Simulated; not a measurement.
In(NCMe)H3 (C2H6InN), 10 atoms. Hardware: 4 threads of Arm Neoverse V1 on a shared host.

In the def2 sets In takes a core potential; there is no spin–orbit coupling. Correlated methods freeze 7 core orbitals; core or outer-core shells of In are correlated, in sets that lack core-valence functions.

Task: How many basis functions does each of these runs have, and roughly what does it cost? ωB97X-V/def2-TZVP, charge 0 singlet, energy, from earlier orbitals; PBE-D4/def2-SVP, charge 0 singlet, relaxation, 5 steps; PBE0-D4/def2-SVP, charge 0 singlet, energy with a search over starts; r2SCAN-D4/def2-TZVP, charge 1 doublet at the geometry of the charge 0 singlet, energy, from earlier orbitals; PBE0-D4/def2-SVP, charge 1 doublet at the geometry of the charge 0 singlet, energy with a search over starts; BLYP-D4/def2-TZVP, charge 0 singlet, energy, from earlier orbitals; PBE0-D4/def2-TZVP, charge 0 triplet at the geometry of the charge 0 singlet, energy; CCSD(T)/def2-TZVPP, charge 0 singlet, energy, from earlier orbitals; HF/STO-3G, charge 0 singlet, energy; PBE-D4/def2-TZVP, charge 0 singlet, energy, from earlier orbitals; PBE0-D4/def2-SVP, charge 0 singlet, energy, from earlier orbitals; LDA (SPW92)/def2-TZVP, charge 0 singlet, energy, from earlier orbitals.

Result: Other jobs shared the machine, so times can vary by a factor of up to 3. A dash marks memory too small to be measured apart from the calling script's.

```
                                                                                                         run  functions  fitting or Cholesky vectors  wall time  peak host memory (GiB)
                                                                         HF/STO-3G, charge 0 singlet, energy         48                          654      0.3 s                       –
                                      LDA (SPW92)/def2-TZVP, charge 0 singlet, energy, from earlier orbitals        179                         1167     0.95 s                       –
                                           PBE0-D4/def2-SVP, charge 0 singlet, energy, from earlier orbitals         98                         1203        1 s                       –
                                        PBE0-D4/def2-SVP, charge 0 singlet, energy with a search over starts         98                         1203      1.5 s                       –
                                           PBE-D4/def2-TZVP, charge 0 singlet, energy, from earlier orbitals        179                         1167      1.5 s                       –
                                          BLYP-D4/def2-TZVP, charge 0 singlet, energy, from earlier orbitals        179                         1167      1.8 s                       –
                                          ωB97X-V/def2-TZVP, charge 0 singlet, energy, from earlier orbitals        179                         1231        6 s                       –
                                                      PBE-D4/def2-SVP, charge 0 singlet, relaxation, 5 steps         98                         1152        6 s                       –
                         PBE0-D4/def2-TZVP, charge 0 triplet at the geometry of the charge 0 singlet, energy        179                         1260       11 s                    0.72
PBE0-D4/def2-SVP, charge 1 doublet at the geometry of the charge 0 singlet, energy with a search over starts         98                         1084       12 s                       –
r2SCAN-D4/def2-TZVP, charge 1 doublet at the geometry of the charge 0 singlet, energy, from earlier orbitals        179                         1167       14 s                       –
                                         CCSD(T)/def2-TZVPP, charge 0 singlet, energy, from earlier orbitals        227                         1509    5.9 min                       2
```
